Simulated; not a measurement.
A set of 12 reactions (ligand exchange), with CCSD(T)/CBS values in kJ/mol:

```
                                                                  reaction      ΔE
       `[CH3][AlH][CH2]F` + `O[SiH](F)F` → `[CH3][AlH][O][SiH](F)F` + `CF`  -199.1
                         `C#CO[SiH3]` + `O[Si]S` → `[SiH3]O[Si]S` + `C#CO`   -10.5
            `BC([SiH3])C#C` + `C[NH][ZnH]` → `B[N](C)[ZnH]` + `C#CC[SiH3]`  -143.2
   `[SiH3]B(Cl)[SeH]` + `C=C[SiH](C)O` → `C=C[SiH](C)O[SiH3]` + `ClB[SeH]`  -118.1
`[NH2][Hf]([NH2])([OH])[F]` + `CNC` → `C[N](C)[Hf]([NH2])([NH2])[F]` + H₂O    59.3
       `[SiH3][SiH2][TeH]` + `N[SiH2]S` → `[SiH3]N[SiH2]S` + `[SiH3][TeH]`   -51.0
            `[OH][GeH]([F])[GeH3]` + `BS` → `B[S][GeH3]` + `[OH][GeH2][F]`   -11.4
                                        `FB(Cl)Cl` + NH₃ → `NB(F)Cl` + HCl   -43.2
                    `BC([SiH3])C#C` + `N[AsH2]` → `B[AsH]N` + `C#CC[SiH3]`     0.1
               `O[SiH](O)[O][GeH3]` + CH₃OH → `CO[SiH](O)O` + `[OH][GeH3]`    17.6
        `[AlH2][S][AlH][SiH3]` + `C=N` → `C=[N][AlH][SiH3]` + `[AlH2][SH]`    50.8
         `C[SiH2]B[NH][AlH2]` + `OB(O)O` → `C[SiH2]OB(O)O` + `B[NH][AlH2]`  -129.0
```

Program: an electronic-structure code. Geometries: PBE0-D4/def2-TZVP. ΔE: electronic, gas phase. CBS: MP2 limit from def2 TZ/QZ plus the TZ coupled-cluster correction, frozen cores. This one scheme is used for every species. Functionals use def2-TZVPP. B3LYP here is the variant with VWN-RPA as its local correlation; programs differ in this. Elements past krypton have def2 core potentials. For As, Ge, Hf, Se, Te outer-core shells are correlated without core-valence functions, which leaves a few kJ/mol of doubt a bond. Scalar relativity is left out up to krypton. One conformer a species, not always the lowest. Close contacts that the SMILES don't draw, and that count in the energies: H···Al 2.01 Å in `[AlH2][S][AlH][SiH3]`.

Give the mean, mean absolute and largest difference (level minus CCSD(T)/CBS, kJ/mol) for: PBE-D4, PBE0-D4, ωB97M-V, PBE, r2SCAN, PBE0, B3LYP, HF/def2-TZVPP, MP2/def2-TZVPP, HF/def2-QZVPP, SCS-MP2/def2-QZVPP, HF/CBS(def2), MP2/CBS(def2), CCSD/CBS(def2). (An estimate is asked.)

The program gave:
```
             level   mean  mean absolute  largest
            PBE-D4    7.8            8.7     23.9
           PBE0-D4    5.3            5.7     15.8
           ωB97M-V    0.7            3.2      9.6
               PBE    7.7           10.3     23.3
            r2SCAN    1.9            3.4      9.6
              PBE0    5.2            6.0     14.4
             B3LYP   -1.2            6.0    -28.6
     HF/def2-TZVPP   -9.4           15.4     30.8
    MP2/def2-TZVPP   -2.8            4.0     -8.3
     HF/def2-QZVPP  -10.0           16.2    -33.5
SCS-MP2/def2-QZVPP   -3.8            5.2    -11.0
      HF/CBS(def2)  -10.1           16.3    -33.9
     MP2/CBS(def2)   -1.5            3.6     -6.9
    CCSD/CBS(def2)   -1.1            2.4      5.3
```

The largest T1 diagnostic in the set is 0.016, for `B[N](C)[ZnH]` (customary mark 0.02).

CCSD(T)/CBS is a level of theory with its own doubt, and the functionals carry their triple-zeta basis error, so these figures describe this set and don't rank the functionals.

Wall-clock times of runs on species here (2 to 17 atoms): PBE-D4/def2-TZVPP single point (46 runs), 0.25 to 7 s each on 2 to 4 threads, plus one NVIDIA H100 GPU for 3 of the runs; B97M-V/def2-TZVPP single point (37 runs), 0.55 to 20 s each on 2 to 4 threads, plus one NVIDIA H100 GPU for 2 of the runs; wB97M-V/def2-TZVPP single point (46 runs), 0.55 to 31 s each on 2 to 4 threads, plus one NVIDIA H100 GPU for 3 of the runs; CCSD(T)/def2-QZVPP single point (15 runs), 0.95 s to 9 min each on 2 to 4 threads, plus one NVIDIA H100 GPU for 3 of the runs; PBE0-D4/def2-TZVP relaxation (46 runs), 0.65 s to 3.9 min each on 2 to 4 threads, plus one NVIDIA H100 GPU for 4 of the runs; PBE0-D4/def2-TZVP vibrational analysis (36 runs), 0.8 s to 7.6 min each on 2 to 4 threads, plus one NVIDIA H100 GPU for one of the runs. They ran on various AMD EPYC, Arm Neoverse and Intel Xeon processors (where recorded). Some hosts and some GPUs were shared with other jobs. The program was a development build.
